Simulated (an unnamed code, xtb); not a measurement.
Breaking the Br1–Br2 bond in Br2 (multiplicity 1 held). Energies count from the point at 2.316 Å.


R- and RO- levels are restricted; in cc, def2 and unpolarised 6-31G sets they are followed outwards from rest. U- levels take the lowest unrestricted solution at each point, which mixes spins at long bonds. Active spaces are followed from rest. Curves can end on different states.

Cores are frozen in the correlated methods. Filled d and f shells under p-block atoms count as core.

The values were computed with the unnamed code with Gaussian orbitals; xtb for the GFN methods. Values without a source in brackets are computed. The GFN methods have no spin term and hold the electronic entropy of 300 K.

```csv
level,energy at R = 9.263 Å (kcal/mol)
GFN2-xTB,47.05
R-HF/cc-pVDZ,143.26
U-HF/cc-pVDZ,12.07
U-MP2/cc-pVDZ,39.80
U-CCSD/cc-pVDZ,35.94
R-CCSD(T)/cc-pVDZ,25.59
"CASSCF(14,8)/cc-pVDZ",31.03
"SC-NEVPT2 on CASSCF(14,8)/cc-pVDZ",___
"FIC-MRCISD+Q on CASSCF(14,8)/cc-pVDZ",___
```

The R-CCSD(T) value is too low: coupled cluster on a closed-shell reference breaks down at so long a bond, so 25.59 kcal/mol is a failure of the method and not the bond's true energy.

Problem. Fill in the missing entries.

Solution. 
- SC-NEVPT2 on CASSCF(14,8)/cc-pVDZ, energy at R = 9.263 Å (kcal/mol): 40.79
- FIC-MRCISD+Q on CASSCF(14,8)/cc-pVDZ, energy at R = 9.263 Å (kcal/mol): 37.87

Doubts at one or more of the structures used: a restricted determinant that unrestricted orbitals would lower (R-HF/cc-pVDZ, R-CCSD(T)/cc-pVDZ); a spin-contaminated determinant (U-HF/cc-pVDZ, U-MP2/cc-pVDZ, U-CCSD/cc-pVDZ); other coupled-cluster roots lie near (R-CCSD(T)/cc-pVDZ).
